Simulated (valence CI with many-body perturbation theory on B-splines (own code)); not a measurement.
## E1 line list for Po+

Calculated by relativistic CI+MBPT: five valence electrons over a frozen Dirac-Fock core [Xe] 4f14 5d10, radial functions for each j: 9 s, 9 p, 8 d, 6 f, 3 g, 1 h, with the one-electron correlation potential Σ1 (screened to all orders), the two-electron term Σ2, the three-electron term Σ3, Breit, model QED; selected single and double excitations, second order for the rest, scaled by the run's own slope (own B-spline code, finite nucleus).

Mean errors against measured p-block spectra of neutral and singly charged atoms are about 60 cm⁻¹ for light ones, 150 cm⁻¹ for heavy ones and 200 to 350 for 6p and 7p shells, the worst levels three or four times that. Among the levels kept, up to 1000 cm⁻¹ of a level comes from second order outside the variational space, and about a tenth of that is noise between levels of different J, which matters for small intervals.

Lines 101 to 150 of 222 in falling wavelength, among levels below 110164 cm⁻¹, chosen from the strongest by gf and those to the six lowest levels. Wavelengths and rates use the calculated energies, so an error of 300 cm⁻¹ moves a line at 387.6 nm by 1.2 % and its rate by three times that or more. Electric multipoles are in the length gauge, E1 and E2 with the static RPA response of the core. Weak lines are less certain than strong ones. Lines between different terms over intervals too small for the method are left out, as are lines whose strength nearly cancels. Where a level lies close to another of its J and parity, the split of strength between their lines is uncertain. The highest levels of a list are the least certain.

Levels are named by their leading jj configuration (3d3/2^4 stands for four electrons in 3d with j = 3/2), which in mixed levels can hold well under half, so a name can repeat and another be missing. Letters in brackets count levels of one name in rising energy.

```csv
λ vac (nm),Upper,Lower,A (s⁻¹),log gf,Branch %
387.6,(5f7/2 6s^2 6p1/2^2) J=7/2,(6s^2 6p1/2^2 6d5/2) J=5/2,2.47e+08,0.65,98.2
386.6,(6s^2 6p1/2 6p3/2 7p3/2) J=5/2 [a],(6s^2 6p1/2^2 6d5/2) J=5/2,6.17e+06,-1.08,3.2
377.5,(6s^2 6p1/2^2 9s) J=1/2,(6s^2 6p1/2^2 7p3/2) J=3/2,2.37e+07,-0.99,13.8
357.4,(6s^2 6p1/2^2 6d5/2) J=5/2,(6s^2 6p3/2^3) J=3/2,6.04e+04,-3.16,0.0
357.1,(5f5/2 6s^2 6p1/2^2) J=5/2,(6s^2 6p1/2^2 6d3/2) J=3/2,1.42e+08,0.21,69.9
349.2,(6s^2 6p1/2 6p3/2 7p3/2) J=5/2 [a],(6s^2 6p1/2^2 6d3/2) J=3/2,8.29e+07,-0.04,43.5
340.1,(6s^2 6p1/2 6p3/2 7p1/2) J=5/2,(6s^2 6p1/2^2 6d3/2) J=3/2,6.17e+07,-0.19,49.1
309.0,(6s^2 6p1/2^2 7s) J=1/2,(6s^2 6p1/2 6p3/2^2) J=1/2,2.54e+03,-5.14,0.0
300.7,(6s^2 6p1/2 6p3/2 7s) J=3/2 [a],(6s^2 6p3/2^3) J=3/2,2.97e+05,-2.79,0.0
289.8,(6s^2 6p1/2 6p3/2 7p1/2) J=1/2,(6s^2 6p1/2^2 7s) J=1/2,3.37e+05,-3.07,0.4
288.5,(6s^2 6p1/2 6p3/2 7s) J=1/2,(6s^2 6p3/2^3) J=3/2,6.70e+05,-2.78,0.1
280.8,(6s^2 6p1/2 6p3/2 7p1/2) J=3/2 [a],(6s^2 6p1/2^2 7s) J=1/2,7.33e+04,-3.46,0.1
266.1,(6s^2 6p1/2 6p3/2 7s) J=5/2,(6s^2 6p3/2^3) J=3/2,5.70e+04,-3.44,0.0
259.3,(6s^2 6p1/2 6p3/2 7s) J=3/2 [b],(6s^2 6p3/2^3) J=3/2,1.43e+06,-2.24,0.2
255.7,(6s^2 6p1/2^2 8p1/2) J=1/2,(6s^2 6p1/2^2 7s) J=1/2,5.64e+05,-2.96,3.4
253.9,(6s^2 6p1/2 6p3/2 7p3/2) J=3/2 [a],(6s^2 6p1/2^2 7s) J=1/2,6.31e+05,-2.61,0.5
251.0,(6s^2 6p1/2 6p3/2 7p3/2) J=1/2 [a],(6s^2 6p1/2^2 7s) J=1/2,1.65e+06,-2.51,1.2
246.4,(6s^2 6p1/2^2 8p3/2) J=3/2,(6s^2 6p1/2^2 7s) J=1/2,6.56e+06,-1.62,10.6
246.4,(6s 6p1/2^2 6p3/2^2) J=5/2,(6s^2 6p3/2^3) J=3/2,5.86e+04,-3.49,0.0
238.4,(6s^2 6p1/2 6p3/2 7p1/2) J=3/2 [b],(6s^2 6p1/2^2 7s) J=1/2,2.64e+06,-2.05,2.8
234.7,(6s^2 6p1/2^2 6d3/2) J=3/2,(6s^2 6p1/2 6p3/2^2) J=1/2,8.72e+05,-2.54,0.6
234.4,(6s^2 6p1/2 6p3/2 6d3/2) J=3/2 [a],(6s^2 6p3/2^3) J=3/2,9.99e+04,-3.48,0.0
229.4,(6s^2 6p1/2 6p3/2 7p3/2) J=3/2 [b],(6s^2 6p1/2^2 7s) J=1/2,1.40e+06,-2.35,1.0
225.2,(6s^2 6p1/2 6p3/2 6d3/2) J=5/2 [a],(6s^2 6p3/2^3) J=3/2,3.01e+05,-2.86,0.2
222.0,(6s^2 6p1/2 6p3/2 6d3/2) J=1/2,(6s^2 6p3/2^3) J=3/2,8.33e+05,-2.91,0.4
221.4,(6s^2 6p1/2^2 7s) J=1/2,(6s^2 6p1/2 6p3/2^2) J=3/2,1.26e+07,-1.73,1.6
214.3,(6s^2 6p1/2 6p3/2 6d5/2) J=3/2 [a],(6s^2 6p3/2^3) J=3/2,8.56e+04,-3.63,0.0
210.5,(6s^2 6p1/2^2 8s) J=1/2 [a],(6s^2 6p3/2^3) J=3/2,9.63e+05,-2.89,0.2
207.3,(6s^2 6p1/2 6p3/2 6d5/2) J=5/2 [a],(6s^2 6p3/2^3) J=3/2,8.08e+05,-2.51,0.1
206.2,(6s^2 6p1/2 6p3/2 6d3/2) J=3/2 [b],(6s^2 6p3/2^3) J=3/2,4.81e+06,-1.91,0.9
205.1,(6s^2 6p1/2^2 8s) J=1/2 [b],(6s^2 6p3/2^3) J=3/2,3.39e+05,-3.37,0.2
198.7,(6s^2 6p1/2^2 6d3/2) J=3/2,(6s^2 6p1/2 6p3/2^2) J=5/2,7.17e+06,-1.77,5.1
197.5,(6s^2 6p1/2 6p3/2 7s) J=3/2 [a],(6s^2 6p1/2 6p3/2^2) J=1/2,1.43e+06,-2.48,0.2
194.4,(6s^2 6p1/2 6p3/2 6d3/2) J=5/2 [b],(6s^2 6p3/2^3) J=3/2,2.22e+04,-4.12,0.0
192.1,(6s^2 6p1/2 6p3/2 7s) J=1/2,(6s^2 6p1/2 6p3/2^2) J=1/2,7.73e+07,-1.07,7.8
190.5,(6s^2 6p1/2^2 7d3/2) J=3/2,(6s^2 6p3/2^3) J=3/2,5.01e+05,-2.96,0.1
188.3,(6s^2 6p1/2^2 6d5/2) J=5/2,(6s^2 6p1/2 6p3/2^2) J=5/2,8.55e+04,-3.56,0.0
180.7,(6s^2 6p1/2 6p3/2 6d5/2) J=1/2,(6s^2 6p3/2^3) J=3/2,6.20e+06,-2.22,0.3
180.5,(6s^2 6p1/2^2 6d3/2) J=3/2,(6s^2 6p1/2 6p3/2^2) J=3/2,2.43e+06,-2.32,1.7
178.7,(6s^2 6p1/2 6p3/2 7s) J=3/2 [b],(6s^2 6p1/2 6p3/2^2) J=1/2,6.00e+07,-0.94,7.1
178.7,(6s^2 6p1/2 6p3/2 6d5/2) J=3/2 [b],(6s^2 6p3/2^3) J=3/2,4.64e+06,-2.05,0.3
177.9,(6s^2 6p1/2^2 7d5/2) J=5/2,(6s^2 6p3/2^3) J=3/2,1.97e+05,-3.25,0.0
176.1,(6s^2 6p1/2 6p3/2 6d5/2) J=5/2 [b],(6s^2 6p3/2^3) J=3/2,1.40e+05,-3.41,0.0
171.9,(6s^2 6p1/2^2 6d5/2) J=5/2,(6s^2 6p1/2 6p3/2^2) J=3/2,1.09e+07,-1.54,1.1
171.3,(6s^2 6p1/2 6p3/2 7s) J=3/2 [a],(6s^2 6p1/2 6p3/2^2) J=5/2,7.00e+07,-0.91,10.1
166.5,(6s^2 6p1/2 6p3/2 6d3/2) J=3/2 [a],(6s^2 6p1/2 6p3/2^2) J=1/2,2.98e+07,-1.30,8.5
165.1,(6s^2 6p3/2^2 7s) J=3/2,(6s^2 6p3/2^3) J=3/2,1.74e+08,-0.55,6.0
165.0,(6s^2 6p3/2^2 7s) J=5/2,(6s^2 6p3/2^3) J=3/2,7.13e+07,-0.76,11.7
162.0,(6s^2 6p1/2^2 9s) J=1/2,(6s^2 6p3/2^3) J=3/2,5.16e+05,-3.39,0.3
160.9,(6s^2 6p1/2^2 7s) J=1/2,(6s^2 6p1/2^2 6p3/2) J=3/2,7.75e+08,-0.22,98.4
```

Q: How does gf follow from A for the line at 171.9 nm?

A: gf = 1.4992 × (2J+1)_upper × A / σ², with σ = 58168 cm⁻¹ and 2J+1 = 6: gf = 0.0291.

The calculation behind this took 11 min on one thread of Intel Xeon at 2.3 GHz. The host was shared with other jobs, which can slow a run.
